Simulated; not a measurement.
Problem. Predict a relaxed structure of Ga(NMe3)2H3 (C6H21GaN2), charge 0, singlet, at PBE-D4/def2-SVP.

Solution. 
```xyz
30

Ga   -0.0008    0.0022   -0.0003
N     2.2293    0.7556   -0.0704
C     2.9680   -0.1469   -0.9562
C     2.2110    2.1236   -0.5930
C     2.7516    0.7109    1.2971
H     4.0440    0.1415   -1.0437
H     2.5081   -0.1314   -1.9636
H     2.9041   -1.1811   -0.5645
H     1.7496    2.1268   -1.6000
H     1.5955    2.7625    0.0700
H     3.2383    2.5576   -0.6640
H     2.1292    1.3536    1.9502
H     2.6937   -0.3270    1.6792
H     3.8121    1.0591    1.3511
N    -2.2291   -0.7558    0.0717
C    -2.2865   -2.0153   -0.6736
C    -2.5832   -0.9493    1.4796
C    -3.0604    0.2752   -0.5535
H    -3.3189   -2.4423   -0.6936
H    -1.6021   -2.7504   -0.2068
H    -1.9488   -1.8430   -1.7144
H    -1.8917   -1.6850    1.9353
H    -2.4717    0.0099    2.0220
H    -3.6321   -1.3150    1.6003
H    -2.9402    1.2289   -0.0031
H    -2.7253    0.4351   -1.5969
H    -4.1418   -0.0064   -0.5585
H     0.4881   -1.3785    0.6576
H    -0.0977    0.1410   -1.5972
H    -0.3922    1.2441    0.9393
```
Point group D3 (tolerance 0.1 Å). This is one stationary point.

Run time: the PBE-D4/def2-SVP relaxation behind this (30 atoms in its input) needed 15 s of wall time on 4 threads of Arm Neoverse V2. Launch command: `dft run in.yaml --threads 4 --pin off --events-out ev --progress --plain --max-ram 6963MiB`. The host was shared with other jobs. The program was a development build.
